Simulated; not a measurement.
The numbers below are computed, except where a source is named.
These are the eigenvalues of the occupied orbitals of an atom or ion with whole-number occupations (hartree). Code: a radial shooting solver on a logarithmic mesh with Libxc functionals. Model: scalar-relativistic Kohn-Sham, SCAN, spin-polarised, spherical densities, finite nucleus; meta-GGA in the generalised Kohn-Sham scheme; Fermi nuclear charge, rms radius of each element as measured or else 0.836 A^(1/3) + 0.57 fm.

orbital  eigenvalue
1s up     -5232.221
1s down   -5232.202
2s up     -1104.551
2s down   -1104.305
2p up     -914.7649
2p down   -914.5131
3s up     -370.8401
3s down   -370.6755
3p up     -318.3898
3p down   -318.1985
3d up     -278.9601
3d down   -278.6651
4s up     -171.2644
4s down   -170.2437
4p up     -152.2303
4p down   -151.2389
4d up     -136.4423

Which element is it, and in what charge state? The configuration may be excited. Open shells, if any, are filled with parallel spins first.

Answer. Z = 99, einsteinium, charge +58: Es58+ in [Kr] 4d5. The list shows which subshells hold electrons but not how many an open one holds; the 1s level, -5232.2 hartree, gives Z - s = 102.3 by -(Z - s)^2/2, which with screening and relativity narrows Z to a few neighbours, and the depths of the outer levels then fix element, charge and occupations together.

Cost: the calculation behind this took 0.25 s of wall time on one thread (processor not recorded).
